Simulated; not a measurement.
All-electron atom: Ga3+ in [Ar] 3d10.

All-electron calculation, scalar-relativistic Kohn-Sham, AM05, spin-polarised, spherical densities, point nucleus. Program: a radial shooting solver on a logarithmic mesh with Libxc functionals.

Energy parts (hartree):
total: -1939.15919
kinetic: 1971.59061
electron-nucleus: -4641.57796
Hartree: 802.86901
exchange-correlation: -72.04086

Orbitals (lengths in bohr, moments of r in powers of bohr; <r^-3> diverges for s and p1/2; r(max) is where P^2 peaks; r(90%) holds 90 % of the orbital's charge):
orbital	occ.	eigenvalue (hartree)	r(90%)	<r^4>	r(max)	<r^-3>
1s	2	-376.5400	0.0869	0.00002610	0.03182	-
2s	2	-47.53783	0.338	0.005463	0.1827	-
2p	6	-41.57096	0.312	0.004019	0.1465	889.2
3s	2	-6.65620	0.978	0.3930	0.5653	-
3p	6	-4.85754	1.05	0.5175	0.5674	117.7
3d	10	-1.92868	1.34	1.503	0.5321	11.95

The highest occupied level is 3d at -52.482 eV. Summed over all electrons, <r^2> = 12.55 bohr^2, which gives a Langevin (diamagnetic) susceptibility term of -9.94 x 10^-6 cm^3/mol. The density falls to 0.001 e/bohr^3 at r = 2.58 bohr.

Timing: the calculation behind this took 0.16 s on one thread of Arm Neoverse V2. The host was shared, so the time is rough.
